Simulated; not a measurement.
The numbers below are computed, except where a source is named.
Charge is removed step by step from the 1s1/2 level of the radium ion Ra84+, starting from [He] 2s2. Level of theory: Dirac Kohn-Sham, PBE, spin-unpolarised, spherical densities, finite nucleus; Fermi nuclear charge, rms radius 5.7211 fm (a radial shooting solver on a logarithmic mesh with Libxc functionals).

| removed (e) | E - E(0) (eV) | eigenvalue (eV) | E minus straight line (eV) |
|---|---|---|---|
| 0 | 0.000 | -115500 | 0.000 |
| 0.1 | 11558.1 | -115662 | -72.483 |
| 0.2 | 23132 | -115824 | -128.731 |
| 0.3 | 34723 | -115986 | -168.783 |
| 0.4 | 46330 | -116147 | -192.681 |
| 0.5 | 57952 | -116308 | -200.472 |
| 0.6 | 69591 | -116468 | -192.211 |
| 0.7 | 81246 | -116628 | -167.958 |
| 0.8 | 92917 | -116787 | -127.783 |
| 0.9 | 104603 | -116945 | -71.766 |
| 1 | 116306 | -117102 | 0.000 |

Removing the whole electron costs 116306 eV by Delta-SCF, against 115500 eV from minus the eigenvalue at the starting occupation. Slater's transition state (half an electron removed) gives 116308 eV. Integrating minus the eigenvalue over the occupation (Janak's theorem) gives 116306 eV. The mean slope of the eigenvalue, de/dn, is 1600 eV per electron.

Timing: 11 timed runs behind this took 0.02 s of wall time each, on one thread (processor not recorded).
